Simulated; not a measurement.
Values are calculated unless marked as measured or tabulated.
Q: These are the eigenvalues of the occupied orbitals of an atom or ion with whole-number occupations (eV). Code: a radial shooting solver on a logarithmic mesh with Libxc functionals. Model: scalar-relativistic Kohn-Sham, r2SCAN, spin-unpolarised, spherical densities, finite nucleus; meta-GGA in the generalised Kohn-Sham scheme; Fermi nuclear charge, rms radius of each element as measured or else 0.836 A^(1/3) + 0.57 fm.

1s: -183101.6
2s: -36979.84
2p: -28144.67
3s: -9873.715
3p: -7504.781
3d: -6005.223
4s: -2793.952
4p: -2025.417
4d: -1451.995
4f: -912.1990
5s: -706.3499
5p: -454.1433
5d: -247.0711
6s: -119.6974
5f: -56.5108
6p: -53.9359
7s: -8.0852
6d: -5.8393

Which element is it, and in what charge state? The configuration may be excited.

A: Z = 110, darmstadtium, charge 0: Ds in [Rn] 5f14 6d9 7s1. The list shows which subshells hold electrons but not how many an open one holds; the 1s level, -6728.9 hartree, gives Z - s = 116.0 by -(Z - s)^2/2, which with screening and relativity narrows Z to a few neighbours, and the depths of the outer levels then fix element, charge and occupations together.

Time and hardware: the run behind this took 0.23 s (wall time) on one thread (processor not recorded).
